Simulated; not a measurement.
The francium ion Fr39+, 48 electrons, occupied as [Kr] 4d10 4f2.

Calculated with a radial shooting solver on a logarithmic mesh with Libxc functionals: scalar-relativistic Kohn-Sham, PBE, spin-unpolarised, spherical densities, point nucleus.

Energy parts (eV):
| part | energy |
|---|---|
| total | -635941.74 |
| kinetic | 736404.14 |
| electron-nucleus | -1519118.25 |
| Hartree | 156627.85 |
| exchange-correlation | -9855.48 |

Orbitals (lengths in bohr, moments of r in powers of bohr; r(90%) holds 90 % of the orbital's charge):
1s: occ. 2; eigenvalue (eV) -103024.1; <r^2> 0.0003051; r(90%) 0.0272
2s: occ. 2; eigenvalue (eV) -20159.05; <r^2> 0.004594; r(90%) 0.0969
2p: occ. 6; eigenvalue (eV) -17280.65; <r^2> 0.004006; r(90%) 0.0935
3s: occ. 2; eigenvalue (eV) -6168.462; <r^2> 0.02916; r(90%) 0.234
3p: occ. 6; eigenvalue (eV) -5355.313; <r^2> 0.03059; r(90%) 0.243
3d: occ. 10; eigenvalue (eV) -4598.805; <r^2> 0.02530; r(90%) 0.227
4s: occ. 2; eigenvalue (eV) -2555.367; <r^2> 0.1240; r(90%) 0.471
4p: occ. 6; eigenvalue (eV) -2269.285; <r^2> 0.1377; r(90%) 0.499
4d: occ. 10; eigenvalue (eV) -1973.913; <r^2> 0.1413; r(90%) 0.513
4f: occ. 2; eigenvalue (eV) -1681.105; <r^2> 0.1232; r(90%) 0.492
5s: occ. 0; eigenvalue (eV) -1371.787; <r^2> 0.3948; r(90%) 0.825
5p: occ. 0; eigenvalue (eV) -1251.366; <r^2> 0.4412; r(90%) 0.874

The highest occupied level is 4f at -1681.1 eV. The density falls to 0.001 e/bohr^3 at r = 1.01 bohr.

Timing: the calculation behind this took 0.14 s on one thread (processor not recorded).
